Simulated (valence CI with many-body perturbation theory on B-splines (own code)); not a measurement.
Values are calculated unless marked as measured or tabulated.
**From CI to CI+MBPT in Fm⁸⁴⁺**

Method: configuration interaction combined with many-body perturbation theory (CI+MBPT): six valence electrons over a frozen Dirac-Fock core [Ne], radial functions for each j: 9 s, 9 p, 8 d, 6 f, 3 g, 1 h, with the one-electron correlation potential Σ1, the two-electron term Σ2, the three-electron term Σ3, Breit, model QED; selected CI, second order for the rest, scaled by the run's own slope (own B-spline code, finite nucleus).

No measured spectrum was set against this ion. As an estimate, large intervals hold to a few tenths of a per cent, small ones and those within an open d or f shell to about a per cent. Among the levels kept, up to 1400 cm⁻¹ of a level comes from second order outside the variational space, and about a tenth of that is noise between levels of different J, which matters for small intervals.

Each rung adds one term. CI alone is the Dirac-Coulomb CI over the frozen core; QED comes last and gives the full result, which names the levels. Energies are above (3s^2 3p1/2^2 3p3/2^2) J=2 on the same rung, in eV.

Levels are named by their leading jj configuration (3d3/2^4 stands for four electrons in 3d with j = 3/2), which in mixed levels can hold well under half, so a name can repeat and another be missing.

| Level | CI alone |
| --- | --- |
| (3s^2 3p1/2^2 3p3/2^2) J=0 | 28.0 |
| (3s^2 3p1/2^2 3p3/2 3d3/2) J=2 | 353.8 |
| (3s^2 3p1/2^2 3p3/2 3d3/2) J=3 | 368.2 |
| (3s^2 3p1/2^2 3p3/2 3d3/2) J=1 | 367.1 |
| (3s^2 3p1/2^2 3p3/2 3d3/2) J=0 | 365.8 |
| (3s^2 3p1/2^2 3p3/2 3d5/2) J=4 | 686.9 |
| (3s^2 3p1/2^2 3p3/2 3d5/2) J=2 | 699.6 |
| (3s^2 3p1/2^2 3d3/2^2) J=2 | 722.8 |
| (3s^2 3p1/2^2 3p3/2 3d5/2) J=3 | 725.6 |
| (3s^2 3p1/2^2 3p3/2 3d5/2) J=1 | 741.3 |
| (3s^2 3p1/2^2 3d3/2^2) J=0 | 758.5 |
| (3s^2 3p1/2^2 3d3/2 3d5/2) J=3 | 1064.4 |
| (3s^2 3p1/2^2 3d3/2 3d5/2) J=2 | 1079.9 |
| (3s^2 3p1/2^2 3d3/2 3d5/2) J=4 | 1088.0 |
| (3s^2 3p1/2^2 3d3/2 3d5/2) J=1 | 1086.5 |
| (3s^2 3p1/2^2 3d5/2^2) J=4 | 1418.5 |

Q: What do these energies become with core correlation, Breit and QED?

A: (3s^2 3p1/2^2 3p3/2^2) J=0 29.5 (+1.45); (3s^2 3p1/2^2 3p3/2 3d3/2) J=2 348.6 (-5.15); (3s^2 3p1/2^2 3p3/2 3d3/2) J=3 361.7 (-6.55); (3s^2 3p1/2^2 3p3/2 3d3/2) J=1 362.2 (-4.85); (3s^2 3p1/2^2 3p3/2 3d3/2) J=0 362.7 (-3.07); (3s^2 3p1/2^2 3p3/2 3d5/2) J=4 675.0 (-11.86); (3s^2 3p1/2^2 3p3/2 3d5/2) J=2 688.7 (-10.97); (3s^2 3p1/2^2 3d3/2^2) J=2 712.6 (-10.23); (3s^2 3p1/2^2 3p3/2 3d5/2) J=3 713.6 (-12.04); (3s^2 3p1/2^2 3p3/2 3d5/2) J=1 731.5 (-9.88); (3s^2 3p1/2^2 3d3/2^2) J=0 751.1 (-7.38); (3s^2 3p1/2^2 3d3/2 3d5/2) J=3 1047.8 (-16.58); (3s^2 3p1/2^2 3d3/2 3d5/2) J=2 1063.7 (-16.14); (3s^2 3p1/2^2 3d3/2 3d5/2) J=4 1069.0 (-18.98); (3s^2 3p1/2^2 3d3/2 3d5/2) J=1 1072.8 (-13.70); (3s^2 3p1/2^2 3d5/2^2) J=4 1395.0 (-23.45).

Q: How does the ionisation energy move along the ladder, and which term matters most?

A: CI alone 12236, + Σ1 12237, + Σ2 12237, + Σ3 12236, + Breit 12223, + QED 12220 eV. The largest step is Breit, -14 eV. NIST lists 12220 ± 200 eV (theoretical).

Time and hardware: the calculation behind this took 12 min of wall time on one thread of Intel Xeon at 2.3 GHz. The host was shared with other jobs.
